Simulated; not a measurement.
Te43+, configuration [He] 2p5 3p2 (not the ground configuration). All-electron calculation, scalar-relativistic Kohn-Sham, r2SCAN, spin-unpolarised, spherical densities, finite nucleus; meta-GGA in the generalised Kohn-Sham scheme; Fermi nuclear charge, rms radius 4.7423 fm. Program: a radial shooting solver on a logarithmic mesh with Libxc functionals.

Local quantities along the radius. ELF = 1/(1 + alpha^2) is the electron localisation function; alpha = (tau - tau_W)/tau_unif compares the Pauli kinetic energy density with that of the uniform gas; s = |grad rho|/(2 (3 pi^2)^(1/3) rho^(4/3)) is the reduced gradient; -r V(r) is the screened charge that the Kohn-Sham potential presents (atomic units). tau is taken from the large components.

r (bohr)	ELF	alpha	s	-r V(r)
0.001071	0.999	0.02384	0.7848	51.91
0.001329	0.999	0.02386	0.7118	51.87
0.00165	0.999	0.02425	0.6542	51.83
0.002048	0.999	0.02505	0.6096	51.77
0.002541	0.999	0.02638	0.5761	51.70
0.003154	0.999	0.02842	0.5523	51.62
0.003914	0.999	0.03140	0.5373	51.52
0.004858	0.999	0.03576	0.5303	51.39
0.006029	0.998	0.04218	0.5312	51.23
0.007483	0.997	0.05186	0.5400	51.04
0.009287	0.996	0.06693	0.5573	50.81
0.01153	0.992	0.09140	0.5837	50.54
0.01431	0.983	0.1330	0.6195	50.22
0.01775	0.959	0.2070	0.6632	49.85
0.02204	0.896	0.3416	0.7083	49.43
0.02735	0.750	0.5780	0.7367	48.93
0.03394	0.539	0.9244	0.7154	48.32
0.04212	0.399	1.227	0.6231	47.74
0.05228	0.397	1.231	0.5120	47.20
0.06489	0.495	1.010	0.4785	46.65
0.08053	0.590	0.8330	0.5562	46.11
0.09915	0.595	0.8259	0.7244	45.58
0.1231	0.427	1.159	0.9747	44.92
0.1527	0.148	2.399	1.140	44.39
0.1895	0.076	3.475	0.8645	44.14
0.2352	0.193	2.044	0.7083	43.99
0.292	0.378	1.284	1.110	43.91
0.3624	0.320	1.457	2.048	43.52
0.4497	0.115	2.769	4.191	43.07
0.5582	0.013	8.589	10.19	43.11
0.6927	0.000	46.47	31.55	43.05
0.8597	0.000	491.8	133.9	43.01

On this mesh the ELF has minima near r = 0.047, 0.19 bohr, which separate the shells, and maxima near 0.089 (0.61), 0.33 (0.38).

Timing: the run behind this took 0.04 s (wall time) on one thread of Arm Neoverse V2. The host was shared with other jobs.
